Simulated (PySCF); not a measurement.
C6H9NS.
Atom-mapped SMILES: `[CH:1]#[C:2][CH2:3][N:4]([CH3:5])[C:6]([CH3:7])=[S:8]` (hydrogens: H9 on C1; H10, H11 on C3; H12, H13, H14 on C5; H15, H16, H17 on C7)

The same species was optimised twice, with GFN2-xTB and with PBE0-D3(BJ)/def2-SVP (PySCF), and the same property calculations (PySCF, gas phase) were run on both structures.

| coordinate | GFN2-xTB | PBE0-D3(BJ)/def2-SVP | change |
| --- | --- | --- | --- |
| C1≡C2 (Å) | 1.197 | 1.211 | +0.014 |
| N4–C6 (Å) | 1.341 | 1.354 | +0.013 |
| C6=S8 (Å) | 1.650 | 1.659 | +0.009 |
| C2–C3 (Å) | 1.450 | 1.458 | +0.008 |
| C6–C7 (Å) | 1.496 | 1.504 | +0.008 |
| N4–C5 (Å) | 1.444 | 1.450 | +0.006 |
| C3–N4 (Å) | 1.452 | 1.453 | +0.001 |
| N4–C6–C7 (°) | 117.5 | 115.4 | -2.1 |
| C1–C2–C3 (°) | 177.7 | 179.2 | +1.5 |
| N4–C6–S8 (°) | 122.9 | 124.3 | +1.4 |
| C2–C3–N4 (°) | 111.4 | 112.9 | +1.5 |
| C7–C6–S8 (°) | 119.6 | 120.2 | +0.6 |
| C3–N4–C6 (°) | 121.3 | 120.7 | -0.6 |
| C3–N4–C5 (°) | 116.5 | 117.0 | +0.5 |
| C5–N4–C6 (°) | 122.2 | 122.3 | +0.1 |
| C2–C3–N4–C5 (°) | 59 | 58 | -1 |
| C3–N4–C6–C7 (°) | 179 | 179 | 0 |

Rotational constants: A = 2652, B = 1183, C = 907.7 MHz (GFN2-xTB) against A = 2629, B = 1153, C = 880.9 MHz (PBE0-D3(BJ)/def2-SVP). Point groups within 0.08 Å: C1 and C1.

On the GFN2-xTB structure: lowest singlet, TDDFT (eV) 3.51 [wB97X-D/def2-SVPD]; isotropic polarisability (au) 102.1 [wB97X-D/def2-SVPD]; HOMO (eV) -7.76 [wB97X-D/def2-SVPD]; LUMO (eV) 0.90 [wB97X-D/def2-SVPD]; dipole (D) 4.86 [wB97X-D/def2-SVPD].

What do these properties become on the PBE0-D3(BJ)/def2-SVP structure?

```json
{"property": "lowest singlet, TDDFT (eV)", "level": "wB97X-D/def2-SVPD", "on GFN2-xTB": "3.51", "on PBE0-D3(BJ)/def2-SVP": "3.49", "change": "-0.02"}
{"property": "isotropic polarisability (au)", "level": "wB97X-D/def2-SVPD", "on GFN2-xTB": "102.1", "on PBE0-D3(BJ)/def2-SVP": "104.0", "change": "+1.9"}
{"property": "HOMO (eV)", "level": "wB97X-D/def2-SVPD", "on GFN2-xTB": "-7.76", "on PBE0-D3(BJ)/def2-SVP": "-7.83", "change": "-0.07"}
{"property": "LUMO (eV)", "level": "wB97X-D/def2-SVPD", "on GFN2-xTB": "0.90", "on PBE0-D3(BJ)/def2-SVP": "0.82", "change": "-0.08"}
{"property": "dipole (D)", "level": "wB97X-D/def2-SVPD", "on GFN2-xTB": "4.86", "on PBE0-D3(BJ)/def2-SVP": "4.83", "change": "-0.03"}
{"property": "energy, GFN2-xTB geometry as zero (kcal/mol)", "level": "wB97X-D/def2-SVPD", "on GFN2-xTB": "0.0", "on PBE0-D3(BJ)/def2-SVP": "-1.3", "change": "-1.3"}
```

The heavy atoms differ by 0.042 Å rms after alignment. Among bonds between heavy atoms C1≡C2 and N4–C6 change most and about equally (+0.013 to +0.014 Å). Changes are differences of the printed values. Neither structure is proved a minimum here.

Shape of the structure used: `[CH:1]#[C:2][CH2:3][N:4]([CH3:5])[C:6]([CH3:7])=[S:8]`: C2–C3–N4–C5 58°, C3–N4–C6–C7 179°.

The pairwise dispersion term of wB97X-D wasn't added to the energies; at a given geometry it leaves orbitals and properties as they are.

Wall times with 17 atoms in the input: TDDFT wB97X-D/def2-SVPD (2 runs), 57 to 82 s each; PBE0-D3(BJ)/def2-SVP geometry optimisation, 2 min. They ran on one thread of Arm Neoverse V1 (where recorded). This isn't a like-for-like benchmark. Some hosts were shared with other jobs, which can slow a run.
